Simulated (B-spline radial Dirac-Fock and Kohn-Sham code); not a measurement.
Level of theory: Dirac-Fock (average of configuration) total-energy differences with a finite nucleus, the Breit interaction including its frequency dependence, and self-energy and vacuum-polarisation corrections; a radial B-spline solver. Free atoms and ions in their tabulated ground configurations, energies from the vacuum level.

Problem. Order these levels by binding energy, lowest first.
A. Ac 4d3/2
B. Ac 4p1/2
C. Sg⁵⁺ 5s
D. Bh⁵⁺ 4f7/2
E. Rn⁷⁺ 4p1/2
F. Nd⁶⁺ 3d3/2

Solution. C (665.8 eV), A (688.1 eV), D (864.3 eV), E (1051.8 eV), F (1098.7 eV), B (1128.4 eV).

Values without a named source are computed, but for edge energies of neutral atoms, which are taken from tables.
